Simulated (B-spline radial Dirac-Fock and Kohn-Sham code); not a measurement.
# Form factor and incoherent scattering function of U⁷⁰⁺

System: U⁷⁰⁺ in the configuration [Ar] 3d4.

The computed values come from a radial B-spline solver: Dirac-Fock densities. f₀ is the Fourier transform of the spherical electron density, S the Waller-Hartree incoherent function, and s = sin θ/λ. The electron scattering factor follows from the Mott-Bethe formula f_e = 0.023934 Å⁻¹·(Z − f₀)/s².

```csv
s (Å⁻¹),f₀,S,f_e (Å)
0,22.000,0.000,–
0.05,21.995,0.005,670.204
0.1,21.978,0.021,167.590
0.15,21.952,0.047,74.513
0.2,21.914,0.083,41.936
0.25,21.866,0.129,26.857
0.3,21.807,0.186,18.667
0.35,21.738,0.252,13.728
0.4,21.659,0.328,10.522
0.45,21.569,0.414,8.324
0.5,21.470,0.508,6.752
0.6,21.243,0.724,4.704
0.7,20.979,0.973,3.469
0.8,20.680,1.252,2.667
0.9,20.349,1.559,2.117
1,19.988,1.891,1.724
1.1,19.601,2.244,1.432
1.2,19.189,2.614,1.210
1.4,18.306,3.397,0.900
1.6,17.363,4.215,0.698
1.8,16.384,5.046,0.559
2,15.394,5.872,0.458
2.5,12.992,7.833,0.303
3,10.879,9.559,0.216
3.5,9.170,11.022,0.162
4,7.873,12.246,0.126
5,6.247,14.137,0.082
6,5.335,15.536,0.058
```

f₀ starts at the number of electrons, 22, and has fallen to half at s ≈ 2.97 Å⁻¹. The sum of ⟨r²⟩ over the electrons is 0.2928 bohr². For an ion f_e diverges as s goes to zero, because of the net charge.
